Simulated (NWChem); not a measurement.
|  | SMILES | formula | geometry optimised at |
|---|---|---|---|
| A | OB(F)F | BHOF2 | PBE0/def2-SVP |
| B | [OH][Bi]([F])[F] | BiHOF2 | PBE0/def2-SVP |
| C | C[O][Mg][Cl] | CH3ClMgO | B3LYP/6-31G* (spherical d) |
| D | [F][Ga]([F])[OH] | GaHOF2 | PBE0/def2-SVP |

Question: Rank by static isotropic polarisability, lowest first, as NWChem gives it at B3LYP/def2-SVPD; def2 core potentials past Kr. Flexible species stand in one conformer each, which need not be the lowest.

Answer: A (19.8 bohr³), D (29.2 bohr³), B (45.6 bohr³), C (52.9 bohr³)
